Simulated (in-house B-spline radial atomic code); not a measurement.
Whole-atom quantities along the 52-electron series, configuration 1s2 2s2 2p6 3s2 3p6 3d10 4s2 4p6 4d10 4f5/2(6). Breit and QED terms are first order and not part of the total energy; the density at the nucleus is averaged over the nuclear charge. Computed with an all-electron radial atomic-structure program (B-spline basis): Dirac-Hartree-Fock, jj configuration that fills j = l - 1/2 first, finite nuclei.

| ion | Z | E/Z² (Eh) | Σ<r²> (bohr²) | n(0)/Z³ (bohr⁻³) | Lamb diamagnetic shielding (ppm) | repulsion over attraction | Breit energy (eV) | self-energy (eV) | vacuum polarisation (eV) |
| --- | --- | --- | --- | --- | --- | --- | --- | --- | --- |
| Er16+ | 68 | -2.8129 | 9.3686 | 2.5782 | 8214.3 | 0.13034 | 342.05 | 276.41 | -45.734 |
| Tm17+ | 69 | -2.8302 | 8.8368 | 2.6798 | 8385.73 | 0.12878 | 359.71 | 291.95 | -49.003 |
| Yb18+ | 70 | -2.8473 | 8.3535 | 2.769 | 8558.6 | 0.12723 | 378.02 | 308.2 | -52.462 |
| Lu19+ | 71 | -2.8643 | 7.9122 | 2.8664 | 8733.1 | 0.12569 | 397 | 325.17 | -56.14 |
| Hf20+ | 72 | -2.8811 | 7.5076 | 2.9833 | 8909.34 | 0.12416 | 416.67 | 342.92 | -60.062 |
| Ta21+ | 73 | -2.8979 | 7.1352 | 3.1016 | 9087.3 | 0.12265 | 437.04 | 361.46 | -64.223 |
| W22+ | 74 | -2.9145 | 6.7914 | 3.2239 | 9267.08 | 0.12115 | 458.13 | 380.82 | -68.642 |
| Re23+ | 75 | -2.931 | 6.4731 | 3.3551 | 9448.76 | 0.11967 | 479.96 | 401.06 | -73.338 |
| Os24+ | 76 | -2.9474 | 6.1776 | 3.4844 | 9632.36 | 0.1182 | 502.54 | 422.19 | -78.316 |
| Ir25+ | 77 | -2.9638 | 5.9026 | 3.6333 | 9818.1 | 0.11674 | 525.9 | 444.25 | -83.619 |
| Pt26+ | 78 | -2.98 | 5.646 | 3.7817 | 10005.9 | 0.11531 | 550.05 | 467.29 | -89.241 |
| Au27+ | 79 | -2.9962 | 5.4063 | 3.9421 | 10196 | 0.11389 | 575.01 | 491.35 | -95.219 |
| Hg28+ | 80 | -3.0124 | 5.1817 | 4.106 | 10388.4 | 0.11248 | 600.81 | 516.47 | -101.56 |
| Tl29+ | 81 | -3.0285 | 4.9711 | 4.2842 | 10583.2 | 0.11109 | 627.47 | 542.71 | -108.31 |
| Pb30+ | 82 | ? | ? | ? | ? | ? | ? | ? | ? |
| Bi31+ | 83 | -3.0606 | 4.5869 | 4.6629 | 10980.4 | 0.10835 | 683.43 | 598.7 | -123.08 |
| Po32+ | 84 | -3.0766 | 4.4114 | 4.8606 | 11183 | 0.10701 | 712.79 | 628.56 | -131.15 |
| At33+ | 85 | -3.0926 | 4.2457 | 5.097 | 11388.7 | 0.10567 | 743.11 | 659.72 | -139.78 |
| Rn34+ | 86 | -3.1086 | 4.0891 | 5.2678 | 11596.8 | 0.10436 | 774.36 | 692.22 | -148.79 |
| Fr35+ | 87 | ? | ? | ? | ? | ? | ? | ? | ? |
| Ra36+ | 88 | ? | ? | ? | ? | ? | ? | ? | ? |
| Ac37+ | 89 | -3.1568 | 3.6675 | 6.0773 | 12241.9 | 0.10048 | 874.37 | 798.67 | -179.92 |
| Th38+ | 90 | -3.1729 | 3.5411 | 6.3092 | 12463.2 | 0.099219 | 909.8 | 837.36 | -191.46 |
| Pa39+ | 91 | -3.1891 | 3.421 | 6.6779 | 12689.3 | 0.09796 | 946.43 | 877.82 | -204.08 |
| U40+ | 92 | -3.2053 | 3.3068 | 6.9088 | 12917.9 | 0.096725 | 984.1 | 920.07 | -217.07 |
| Np41+ | 93 | -3.2217 | 3.198 | 7.3438 | 13152.3 | 0.095486 | 1023.1 | 964.35 | -231.45 |

Fill in the row of Pb30+.

E/Z² (Eh): -3.0445; Σ<r²> (bohr²): 4.7732; n(0)/Z³ (bohr⁻³): 4.4675; Lamb diamagnetic shielding (ppm): 10780.5; repulsion over attraction: 0.10971; Breit energy (eV): 655; self-energy (eV): 570.1; vacuum polarisation (eV): -115.47.

Fill in the row of Fr35+.

E/Z² (Eh): -3.1246; Σ<r²> (bohr²): 3.9409; n(0)/Z³ (bohr⁻³): 5.5161; Lamb diamagnetic shielding (ppm): 11808.4; repulsion over attraction: 0.10305; Breit energy (eV): 806.65; self-energy (eV): 726.16; vacuum polarisation (eV): -158.52.

Fill in the row of Ra36+.

E/Z² (Eh): -3.1407; Σ<r²> (bohr²): 3.8006; n(0)/Z³ (bohr⁻³): 5.7679; Lamb diamagnetic shielding (ppm): 12023.3; repulsion over attraction: 0.10176; Breit energy (eV): 839.97; self-energy (eV): 761.62; vacuum polarisation (eV): -168.84.

With what power of Z does the column «Breit energy (eV)» change over this range?

A fit of the logarithm of its size against log Z from Z = 68 to 93 has slope 3.50.

Timing: 26 timed runs behind this took 0.49 to 2.5 s of wall time each (median 0.74 s), on one thread (processor not recorded).
